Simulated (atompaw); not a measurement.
## PBEsol PAW (atompaw) dataset for actinium (Ac), scalar-relativistic all-electron reference.

```
Element                 : Ac (Z = 89)
Generator               : atompaw 4.2.0.5
Type                    : PAW
Functional              : PBEsol
Relativity              : scalar-relativistic
Frozen core             : [Rn]
Valence charge          : 3
Reference configuration : 5f0 6d1 7s1 7p0 (charge +1)
Partial waves           : 7s (bound): rc 2.75 bohr; 7s channel at 0.8 Ry: rc 3.00 bohr; 7p (bound, empty): rc 3.00 bohr; 7p channel at 0.1 Ry: rc 3.00 bohr; 6d (bound): rc 3.00 bohr; 6d channel at 1.8 Ry: rc 3.00 bohr; 5f (bound, empty): rc 3.00 bohr; 5f channel at 0.2 Ry: rc 3.00 bohr
Local potential         : bessel scheme, radius 2.75 bohr
Core correction         : smooth core density matched at 2.70 bohr
Augmentation charge     : sinc compensation charge, radius 2.50 bohr; PAW radius 3.00 bohr; waves and projectors: custom polynom vanderbiltortho
```

All-electron outer shells of the reference configuration (PBEsol, scalar-relativistic, ld1.x):

```json
{"shell": "6s", "level (eV)": "-46.45", "outermost node (bohr)": "0.83", "outermost maximum (bohr)": "1.45"}
{"shell": "6p", "level (eV)": "-25.91", "outermost node (bohr)": "0.95", "outermost maximum (bohr)": "1.75"}
{"shell": "7s", "level (eV)": "-8.71", "outermost node (bohr)": "1.89", "outermost maximum (bohr)": "3.57"}
{"shell": "6d", "level (eV)": "-7.48", "outermost node (bohr)": "1.17", "outermost maximum (bohr)": "2.58"}
{"shell": "5f", "level (eV)": "-5.64", "outermost node (bohr)": "0.47", "outermost maximum (bohr)": "1.25"}
{"shell": "7p", "level (eV)": "-5.11", "outermost node (bohr)": "2.36", "outermost maximum (bohr)": "4.65"}
```

(1) Is a potential produced?

Results:

(1) No. atompaw 4.2.0.5 stopped with "atompaw: The overlap operator has at least one negative eigenvalue!": the overlap operator built from these waves and projectors is not positive definite.

The atompaw run behind this lasted 8.8 s of wall time on one thread (processor not recorded).
